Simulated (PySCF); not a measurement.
CH₉P₃Sn, singlet, at a GFN2-xTB geometry (such geometries of metal compounds can be far from the true shape) (core potentials on Sn); DF-PBE/def2-SVPD in PySCF.

Input for PySCF:
```python
from pyscf import gto, scf, dft

mol = gto.Mole()
mol.atom = '''
    C    -0.448804   -2.014067    1.184033
    Sn   -0.032022   -0.141048    0.083834
    P     1.639151    1.168990    1.507572
    P    -2.278826    1.056112   -0.154891
    P     0.952290   -0.834417   -2.171578
    H     0.371277   -2.242477    1.854820
    H    -1.357697   -1.909568    1.765190
    H    -0.571005   -2.835705    0.487831
    H     0.688180    1.546725    2.435340
    H     1.481550    2.347457    0.797360
    H    -2.746588    0.168278   -1.104149
    H    -1.829711    1.932188   -1.128842
    H     2.177874   -1.170595   -1.630246
    H     1.390851    0.440228   -2.489769
'''
mol.basis = 'def2-svpd'
mol.ecp = {'Sn': 'def2-svpd'}
mol.charge = 0
mol.spin = 0
mol.verbose = 4
mol.max_memory = 1800
mol.build()

mf = dft.RKS(mol)
mf.xc = 'pbe'
mf = mf.density_fit(auxbasis='def2-universal-jkfit')
mf.kernel()
```

What the program printed (banner, timings and long lists left out):

```
PySCF version 2.14.0

[INPUT] verbose = 4
[INPUT] num. atoms = 14
[INPUT] num. electrons = 82
[INPUT] charge = 0
[INPUT] spin (= nelec alpha-beta = 2S) = 0
[INPUT] symmetry False subgroup None
[INPUT] Mole.unit = angstrom
[INPUT] Symbol           X                Y                Z      unit          X                Y                Z       unit  Magmom
[INPUT]  1 C     -0.448804000000  -2.014067000000   1.184033000000 AA   -0.848116643609  -3.806035026524   2.237498092447 Bohr   0.0
[INPUT]  2 Sn    -0.032022000000  -0.141048000000   0.083834000000 AA   -0.060512809961  -0.266542090418   0.158423299927 Bohr   0.0
[INPUT]  3 P      1.639151000000   1.168990000000   1.507572000000 AA    3.097546466807   2.209070942355   2.848898193063 Bohr   0.0
[INPUT]  4 P     -2.278826000000   1.056112000000  -0.154891000000 AA   -4.306357025538   1.995762436867  -0.292701569160 Bohr   0.0
[INPUT]  5 P      0.952290000000  -0.834417000000  -2.171578000000 AA    1.799567291162  -1.576819603681  -4.103687678131 Bohr   0.0
[INPUT]  6 H      0.371277000000  -2.242477000000   1.854820000000 AA    0.701611846350  -4.237667370636   3.505101810366 Bohr   0.0
[INPUT]  7 H     -1.357697000000  -1.909568000000   1.765190000000 AA   -2.565675490144  -3.608560536233   3.335725657821 Bohr   0.0
[INPUT]  8 H     -0.571005000000  -2.835705000000   0.487831000000 AA   -1.079043065757  -5.358705820060   0.921866985073 Bohr   0.0
[INPUT]  9 H      0.688180000000   1.546725000000   2.435340000000 AA    1.300471724403   2.922886640018   4.602125620198 Bohr   0.0
[INPUT] 10 H      1.481550000000   2.347457000000   0.797360000000 AA    2.799723739849   4.436050819193   1.506792022683 Bohr   0.0
[INPUT] 11 H     -2.746588000000   0.168278000000  -1.104149000000 AA   -5.190299097017   0.317999332790  -2.086539210712 Bohr   0.0
[INPUT] 12 H     -1.829711000000   1.932188000000  -1.128842000000 AA   -3.457652677104   3.651306141171  -2.133202217906 Bohr   0.0
[INPUT] 13 H      2.177874000000  -1.170595000000  -1.630246000000 AA    4.115585393811  -2.212103952785  -3.080718455668 Bohr   0.0
[INPUT] 14 H      1.390851000000   0.440228000000  -2.489769000000 AA    2.628327470077   0.831910352365  -4.704981523432 Bohr   0.0

nuclear repulsion = 485.592271909635
number of shells = 86
number of NR pGTOs = 313
number of NR cGTOs = 196
basis = def2-svpd
ecp = {'Sn': 'def2-svpd'}

******** <class 'pyscf.df.df_jk.DFRKS'> ********
method = DFRKS
initial guess = minao
damping factor = 0
level_shift factor = 0
DIIS = <class 'pyscf.scf.diis.CDIIS'>
diis_start_cycle = 1
diis_space = 8
diis_damp = 0
SCF conv_tol = 1e-09
SCF conv_tol_grad = None
SCF max_cycles = 50
direct_scf = False
XC library pyscf.dft.libxc version 7.1.2
    S. Lehtola, C. Steigemann, M. J. T. Oliveira, and M. A. L. Marques,  SoftwareX 7, 1–5 (2018)
XC functionals = pbe
    J. P. Perdew, K. Burke, and M. Ernzerhof,  Phys. Rev. Lett. 77, 3865 (1996)
    J. P. Perdew, K. Burke, and M. Ernzerhof,  Phys. Rev. Lett. 78, 1396 (1997)
    J. P. Perdew, K. Burke, and M. Ernzerhof,  Phys. Rev. Lett. 77, 3865 (1996)
    J. P. Perdew, K. Burke, and M. Ernzerhof,  Phys. Rev. Lett. 78, 1396 (1997)
radial grids:
    Treutler-Ahlrichs [JCP 102, 346 (1995); DOI:10.1063/1.469408] (M4) radial grids

becke partition: Becke, JCP 88, 2547 (1988); DOI:10.1063/1.454033
pruning grids: <function nwchem_prune>
grids dens level: 3
symmetrized grids: False
atomic radii adjust function: <function treutler_atomic_radii_adjust>
small_rho_cutoff = 0
Set gradient conv threshold to 3.16228e-05
Initial guess from minao.
tot grids = 181888
init E= -1257.81952482564
  HOMO = -0.598838609890759  LUMO = -0.537467517302899  gap/eV = 1.66999
cycle= 1 E= -1277.11867235499  delta_E= -19.3  |g|= 3.72  |ddm|=   14
  HOMO = 0.0501635506027454  LUMO = 0.110255620676503  gap/eV = 1.63519
cycle= 2 E= -1214.00761862176  delta_E= 63.1  |g|= 8.48  |ddm|= 62.2
  HOMO = -0.300269721323296  LUMO = -0.247991229391034  gap/eV = 1.42257
cycle= 3 E= -1279.44485396589  delta_E= -65.4  |g|= 2.23  |ddm|= 62.2
  HOMO = -0.189032531367553  LUMO = -0.184582449829581  gap/eV = 0.12109
cycle= 4 E= -1279.7126927412  delta_E= -0.268  |g|=  1.9  |ddm|= 4.94
  HOMO = -0.232344657396578  LUMO = -0.0934193989065524  gap/eV = 3.78035
cycle= 5 E= -1280.88989945588  delta_E= -1.18  |g|= 0.593  |ddm|= 3.69
  HOMO = -0.221140969393751  LUMO = -0.0737407060088286  gap/eV = 4.01097
cycle= 6 E= -1280.97202152566  delta_E= -0.0821  |g|= 0.263  |ddm|= 0.806
  HOMO = -0.227487247847569  LUMO = -0.0778221269282809  gap/eV = 4.07260
cycle= 7 E= -1280.99699861537  delta_E= -0.025  |g|= 0.0675  |ddm|= 0.443
  HOMO = -0.22465427319022  LUMO = -0.0745733268275718  gap/eV = 4.08391
cycle= 8 E= -1280.99783286074  delta_E= -0.000834  |g|= 0.0369  |ddm|= 0.161
  HOMO = -0.223362255523633  LUMO = -0.0731005682572287  gap/eV = 4.08883
cycle= 9 E= -1280.99827928174  delta_E= -0.000446  |g|= 0.014  |ddm|= 0.0699
  HOMO = -0.223787502591144  LUMO = -0.0731250412830722  gap/eV = 4.09973
cycle= 10 E= -1280.99835374471  delta_E= -7.45e-05  |g|= 0.00418  |ddm|= 0.0299
  HOMO = -0.223838732044166  LUMO = -0.0731636946923372  gap/eV = 4.10008
cycle= 11 E= -1280.99835948726  delta_E= -5.74e-06  |g|= 0.00181  |ddm|= 0.0114
  HOMO = -0.223881981386358  LUMO = -0.0731729223853052  gap/eV = 4.10100
cycle= 12 E= -1280.99836089428  delta_E= -1.41e-06  |g|= 0.000328  |ddm|= 0.00396
  HOMO = -0.223876028539484  LUMO = -0.0731618460857987  gap/eV = 4.10114
cycle= 13 E= -1280.9983609387  delta_E= -4.44e-08  |g|= 5.14e-05  |ddm|= 0.000651
  HOMO = -0.223872438259333  LUMO = -0.0731592257325828  gap/eV = 4.10112
cycle= 14 E= -1280.99836093971  delta_E= -1.01e-09  |g|= 1.91e-05  |ddm|= 0.000126
  HOMO = -0.22387413539506  LUMO = -0.0731608340839182  gap/eV = 4.10112
cycle= 15 E= -1280.99836093983  delta_E= -1.2e-10  |g|= 4.38e-06  |ddm|= 3.97e-05
  HOMO = -0.223873931559362  LUMO = -0.0731607040898606  gap/eV = 4.10112
Extra cycle  E= -1280.99836093982  delta_E= 7.5e-12  |g|= 7.56e-06  |ddm|= 1.6e-05
converged SCF energy = -1280.99836093982
```
